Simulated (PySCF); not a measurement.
A GIAO shielding run with PySCF (density fitting, non-relativistic, gas phase) on `Br/C=C\O[SiH2]Br`, C2H4Br2OSi:

```
$ OMP_NUM_THREADS=1 python probes_run.py task.json out

{"job": {"kind": "nmr", "xc": "B97-D", "basis": "pcSseg-1", "pop": false}, "charge": 0, "multiplicity": 1}
Br     0.637501     0.262888    -0.147085
C      1.120382    -1.325265    -1.024671
C      0.251686    -2.290504    -1.342729
O     -1.062173    -2.340642    -1.127374
Si    -2.254048    -1.368487    -0.458996
Br    -4.110701    -2.541093    -0.760428
H      2.179071    -1.415444    -1.263417
H      0.633385    -3.183093    -1.851156
H     -2.063779    -1.200857     1.000776
H     -2.410231    -0.099739    -1.207040
```

Hardware: 1 thread of an Arm Neoverse V2, shared host.

(1) How large is the calculation?

(2) How long does it take, and how much memory does it need?

(3) And these other runs on the same molecule and hardware: GIAO shielding at B3LYP/pcSseg-1; GIAO shielding at BLYP/pcSseg-1; GIAO shielding at BP86/pcSseg-1; GIAO shielding at HF/pcSseg-1; GIAO shielding at KT2/pcSseg-1; GIAO shielding at KT3/pcSseg-1?

## Answers

(1) 108 electrons, 177 basis functions and 1092 auxiliary functions.

(2) 26 s of wall time, with 14 SCF cycles; peak memory 0.94 GiB. Times on a shared host scatter by some tens of per cent.

(3) B3LYP/pcSseg-1: 177 functions, 22 s; BLYP/pcSseg-1: 177 functions, 25 s; BP86/pcSseg-1: 177 functions, 25 s; HF/pcSseg-1: 177 functions, 15 s; KT2/pcSseg-1: 177 functions, 25 s; KT3/pcSseg-1: 177 functions, 26 s.
